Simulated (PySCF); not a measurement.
H2O4P, charge -1, singlet, at a GFN2-xTB geometry (a state made from the parent by changing its charge); WB97X/6-31G, TDDFT (PySCF).

PySCF was given this input:
```python
from pyscf import gto, scf, dft, tdscf

mol = gto.Mole()
mol.atom = '''
    O    -0.74627123   -0.85700620   -1.09193195
    P    -0.17183697   -0.04472792    0.01030362
    O    -0.94107958    0.41780104    1.19310824
    O     0.56483142    1.30367426   -0.64755758
    O     1.19556244   -0.84545653    0.54200151
    H     0.58890688    1.86727223    0.12063863
    H     1.40430333   -1.34845410   -0.24015474
'''
mol.basis = '6-31g'
mol.charge = -1
mol.verbose = 4
mol.build()

mf = dft.RKS(mol)
mf.xc = 'wb97x'
mf.kernel()
td = mf.TDDFT()
td.nstates = 5
td.kernel()
td.analyze()
```

Output, abridged:

```
PySCF version 2.14.0

[INPUT] verbose = 4
[INPUT] num. atoms = 7
[INPUT] num. electrons = 50
[INPUT] charge = -1
[INPUT] spin (= nelec alpha-beta = 2S) = 0
[INPUT] symmetry False subgroup None
[INPUT] Mole.unit = angstrom
[INPUT] Symbol           X                Y                Z      unit          X                Y                Z       unit  Magmom
[INPUT]  1 O     -0.746271230000  -0.857006200000  -1.091931950000 AA   -1.410248239342  -1.619507005054  -2.063452332162 Bohr   0.0
[INPUT]  2 P     -0.171836970000  -0.044727920000   0.010303620000 AA   -0.324724811375  -0.084523518921   0.019471019892 Bohr   0.0
[INPUT]  3 O     -0.941079580000   0.417801040000   1.193108240000 AA   -1.778382667621   0.789529540158   2.254647810562 Bohr   0.0
[INPUT]  4 O      0.564831420000   1.303674260000  -0.647557580000 AA    1.067376690349   2.463587307045  -1.223706476086 Bohr   0.0
[INPUT]  5 O      1.195562440000  -0.845456530000   0.542001510000 AA    2.259285576417  -1.597681291925   1.024234413001 Bohr   0.0
[INPUT]  6 H      0.588906880000   1.867272230000   0.120638630000 AA    1.112872716072   3.528633114706   0.227973970743 Bohr   0.0
[INPUT]  7 H      1.404303330000  -1.348454100000  -0.240154740000 AA    2.653748689515  -2.548208940547  -0.453826686116 Bohr   0.0

nuclear repulsion = 266.795581801948
number of shells = 31
number of NR pGTOs = 142
number of NR cGTOs = 53
basis = 6-31g
ecp = {}

******** <class 'pyscf.dft.rks.RKS'> ********
method = RKS
initial guess = minao
damping factor = 0
level_shift factor = 0
DIIS = <class 'pyscf.scf.diis.CDIIS'>
diis_start_cycle = 1
diis_space = 8
diis_damp = 0
SCF conv_tol = 1e-09
SCF conv_tol_grad = None
SCF max_cycles = 50
direct_scf = True
direct_scf_tol = 1e-13
XC library pyscf.dft.libxc version 7.1.2
    S. Lehtola, C. Steigemann, M. J. T. Oliveira, and M. A. L. Marques,  SoftwareX 7, 1–5 (2018)
XC functionals = wb97x
    J.-D. Chai and M. Head-Gordon,  J. Chem. Phys. 128, 084106 (2008)
radial grids:
    Treutler-Ahlrichs [JCP 102, 346 (1995); DOI:10.1063/1.469408] (M4) radial grids

becke partition: Becke, JCP 88, 2547 (1988); DOI:10.1063/1.454033
pruning grids: <function nwchem_prune>
grids dens level: 3
symmetrized grids: False
atomic radii adjust function: <function treutler_atomic_radii_adjust>
small_rho_cutoff = 0
Set gradient conv threshold to 3.16228e-05
Initial guess from minao.
tot grids = 95128
init E= -644.190386673574
  HOMO = -0.435421321822516  LUMO = 0.0279054041039242  gap/eV = 12.60776
cycle= 1 E= -642.842745713981  delta_E= 1.35  |g|= 1.33  |ddm|= 2.89
  HOMO = -0.00237276045422785  LUMO = 0.329804008831055  gap/eV = 9.03899
cycle= 2 E= -642.870666753601  delta_E= -0.0279  |g|= 1.37  |ddm|= 2.55
  HOMO = -0.18720002328949  LUMO = 0.309030409947718  gap/eV = 13.50312
cycle= 3 E= -643.217024954329  delta_E= -0.346  |g|= 0.126  |ddm|= 1.24
  HOMO = -0.172405587885633  LUMO = 0.308614945043008  gap/eV = 13.08924
cycle= 4 E= -643.219526253941  delta_E= -0.0025  |g|= 0.0513  |ddm|= 0.123
  HOMO = -0.175773437987544  LUMO = 0.313161240223278  gap/eV = 13.30459
cycle= 5 E= -643.220025598298  delta_E= -0.000499  |g|= 0.00263  |ddm|= 0.0432
  HOMO = -0.176686367243287  LUMO = 0.312583855069066  gap/eV = 13.31372
cycle= 6 E= -643.220028498981  delta_E= -2.9e-06  |g|= 0.000518  |ddm|= 0.00713
  HOMO = -0.176602533841066  LUMO = 0.312587474043344  gap/eV = 13.31154
cycle= 7 E= -643.220028643105  delta_E= -1.44e-07  |g|= 0.000116  |ddm|= 0.00154
  HOMO = -0.176619641481338  LUMO = 0.312565979118145  gap/eV = 13.31142
cycle= 8 E= -643.220028651527  delta_E= -8.42e-09  |g|= 1.89e-05  |ddm|= 0.000403
  HOMO = -0.176621007598055  LUMO = 0.312568248061645  gap/eV = 13.31152
cycle= 9 E= -643.220028651805  delta_E= -2.78e-10  |g|= 7.12e-06  |ddm|= 6.5e-05
  HOMO = -0.176621216703792  LUMO = 0.312568099491074  gap/eV = 13.31152
Extra cycle  E= -643.220028651805  delta_E= -4.55e-13  |g|= 8.88e-06  |ddm|= 1.62e-05
converged SCF energy = -643.220028651805

******** <class 'pyscf.tdscf.rks.TDDFT'> for <class 'pyscf.dft.rks.RKS'> ********
nstates = 5 singlet
deg_eia_thresh = 1.000e-03
wfnsym = None
conv_tol = 1e-05
eigh lindep = 1e-12
eigh level_shift = 0
eigh max_cycle = 100

Excitation energies (eV)
[7.67676927 7.87277455 8.2021104  8.8243702  9.31428703]

** Singlet excitation energies and oscillator strengths **
Excited State   1:      7.67677 eV    161.51 nm  f=0.0153
      25 -> 26       -0.67653
      25 -> 28       -0.16285
Excited State   2:      7.87277 eV    157.48 nm  f=0.0023
      24 -> 26        0.66836
      24 -> 28        0.18213
Excited State   3:      8.20211 eV    151.16 nm  f=0.0266
      20 -> 27        0.12307
      21 -> 26       -0.18589
      23 -> 26        0.65342
Excited State   4:      8.82437 eV    140.50 nm  f=0.1274
      21 -> 27       -0.10204
      22 -> 26       -0.62797
      22 -> 28       -0.13509
      25 -> 27        0.18966
Excited State   5:      9.31429 eV    133.11 nm  f=0.1696
      20 -> 27        0.11890
      21 -> 26       -0.63739
      23 -> 26       -0.18180
      24 -> 27       -0.11488

** Transition electric dipole moments (AU) **
state          X           Y           Z        Dip. S.      Osc.
  1        -0.0483      0.2243      0.1694      0.0813      0.0153
  2         0.1048      0.0273     -0.0063      0.0118      0.0023
  3        -0.0898      0.3037     -0.1787      0.1323      0.0266
  4        -0.7416     -0.1930      0.0445      0.5892      0.1274
  5         0.2066     -0.6825      0.4843      0.7430      0.1696

** Transition velocity dipole moments (imaginary part, AU) **
state          X           Y           Z        Dip. S.      Osc.
  1        -0.0117      0.0491      0.0173      0.0028      0.0067
  2         0.0324      0.0085     -0.0019      0.0011      0.0026
  3        -0.0187      0.0606     -0.0487      0.0064      0.0142
  4        -0.2139     -0.0557      0.0128      0.0490      0.1007
  5         0.0695     -0.2227      0.1926      0.0915      0.1783

** Transition magnetic dipole moments (imaginary part, AU) **
state          X           Y           Z
  1         0.1612     -0.5307      0.3862
  2         0.5868      0.1526     -0.0351
  3         0.0240      0.0392      0.5702
  4        -0.2201     -0.0573      0.0132
  5        -0.0621      0.2612      0.0993
```
